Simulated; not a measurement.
Ligand exchange: Si(CH3)F3 + SiH3(CN) → Si(SiH3)F3 + C2H3N

Gas-phase species: Si(CH3)F3 (methyltrifluorosilane), singlet; SiH3(CN), singlet; Si(SiH3)F3, singlet; C2H3N `CC#N`, singlet. The partners trade CH3 for SiH3: Si–CH3 and C–SiH3 bonds give way to Si–SiH3 and C–CH3.

Shapes, held fixed at every level: PBE0-D4/def2-TZVP. Programs: an electronic-structure code. The zero-point and thermal change to 298 K, harmonic and unscaled (PBE0-D4/def2-TZVP), is +2.3 kJ/mol.

**Question.** Estimate ΔH(298 K) of this reaction.

**Answer.** The highest level, CCSD(T)/CBS estimate, gives ΔH(298 K) = +75.3 kJ/mol; the levels span +50.9 to +76.1. The column of differences is taken from that level and isn't an error. No measured value is set beside it here. The CBS estimate extrapolates MP2 from def2-TZVPP and def2-QZVPP and adds CCSD(T) − MP2 in the triple-zeta set, cores frozen.

```json
{"level": "PBE-D4/def2-TZVPP", "kind": "GGA", "ΔH(298 K) (kJ/mol)": "+50.9", "less CCSD(T)/CBS estimate": "-24.4"}
{"level": "BHLYP-D4/def2-TZVPP", "kind": "global hybrid", "ΔH(298 K) (kJ/mol)": "+70.4", "less CCSD(T)/CBS estimate": "-4.9"}
{"level": "PBE0-D4/def2-TZVPP", "kind": "global hybrid", "ΔH(298 K) (kJ/mol)": "+57.0", "less CCSD(T)/CBS estimate": "-18.3"}
{"level": "wB97X-V/def2-TZVPP", "kind": "range-separated hybrid", "ΔH(298 K) (kJ/mol)": "+66.0", "less CCSD(T)/CBS estimate": "-9.3"}
{"level": "MP2/def2-SVP", "kind": "perturbation theory", "ΔH(298 K) (kJ/mol)": "+74.7", "less CCSD(T)/CBS estimate": "-0.6"}
{"level": "CCSD(T)/def2-SVP", "kind": "coupled cluster or CI", "ΔH(298 K) (kJ/mol)": "+67.4", "less CCSD(T)/CBS estimate": "-7.9"}
{"level": "CCSD/def2-TZVPP", "kind": "coupled cluster or CI", "ΔH(298 K) (kJ/mol)": "+76.1", "less CCSD(T)/CBS estimate": "+0.8"}
{"level": "CCSD(T)/CBS estimate", "kind": "coupled cluster or CI", "ΔH(298 K) (kJ/mol)": "+75.3", "less CCSD(T)/CBS estimate": "0.0"}
```

Cost: 32 timed runs behind this (inputs of 6 to 8 atoms) took 0.4 s to 2.3 min of wall time each (median 3.3 s), on 2 to 4 threads of Arm Neoverse V2 or Intel Xeon Platinum 8488C (where recorded). Among them: PBE-D4/def2-TZVPP single point (4 runs, 6 to 8 atoms), 0.45 to 2.8 s each on 2 to 4 threads; CCSD(T)/def2-QZVPP single point (2 runs, 6 atoms), 35 to 58 s each on 4 threads. This isn't a like-for-like benchmark. Some hosts were shared with other jobs. The program was a development build.
